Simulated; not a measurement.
**Worked example: C2H8O2Si + SbH(CH3) → C2H7O2Si + SbH2(CH3)**

Species: C2H8O2Si `CO[SiH2]OC`, singlet; SbH(CH3), doublet; C2H7O2Si `CO[SiH]OC`, doublet; SbH2(CH3), singlet. A radical takes H: the energy is the difference in strength between the Si–H bond broken and the Sb–H bond made.

Shapes, held fixed at every level: PBE0-D4/def2-TZVP. Flexible molecules stand in one conformer, not always the lowest. Programs: an electronic-structure code. Electronic energies: no zero-point or thermal term.

At CCSD(T)/def2-TZVPP; 1 Eh = 2625.50 kJ/mol:

```
  species  energy (Eh)
 C2H8O2Si  -520.261835
 SbH(CH3)  -280.003694
 C2H7O2Si  -519.600525
SbH2(CH3)  -280.615213
```

Q: Work out ΔE of the reaction at this level.

A: 
1. Products less reactants: (-519.600525) + (-280.615213) − [(-520.261835) + (-280.003694)] = 0.049791 Eh = +130.7 kJ/mol.

Other levels give +116.7 (r2SCAN-D4/def2-TZVPP) to +134.0 kJ/mol (CCSD/def2-TZVPP). No measured value is set beside it here. Open shells run unrestricted unless RO is named. For atoms past krypton def2 sets carry core potentials with scalar relativity. Correlated rows may include outer-core shells of Sb, which these sets cover unevenly.

Time and hardware: 23 timed runs behind this (inputs of 6 to 13 atoms) took 2 s to 3.4 min of wall time each (median 8.5 s), on 2 to 4 threads of AMD EPYC 7R13 or Intel Xeon Platinum 8259CL (where recorded), plus one NVIDIA H100 GPU for one of the runs. Some hosts and some GPUs were shared, and the program was a development build.
